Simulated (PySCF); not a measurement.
FH₃LiN, SMILES [NH3]->[Li][F] (connectivity only; charge and spin as stated), neutral, multiplicity 1. Heavy atoms are numbered as in [NH3:1]->[Li:5][F:6]. Hydrogens are named by the atom that carries them.

The structure is a stationary point at B3LYP-D3(BJ)/def2-TZVP.

Computed with PBE/def2-TZVPD (PySCF).

Mulliken values depend strongly on the basis, most of all with diffuse functions as here. ESP charges are fitted to the potential on shells at 1.4 to 2.0 van der Waals radii. Atomic charges (e), one atom of each kind:

| atom | ESP fit | Mulliken | IAO | meta-Löwdin |
|---|---|---|---|---|
| N1 (NH3) | -0.61 | -0.76 | -0.77 | -0.65 |
| H on N1 | 0.25 | 0.26 | 0.28 | 0.24 |
| Li5 | 0.61 | 0.84 | 0.85 | 0.81 |
| F6 | -0.76 | -0.88 | -0.93 | -0.89 |
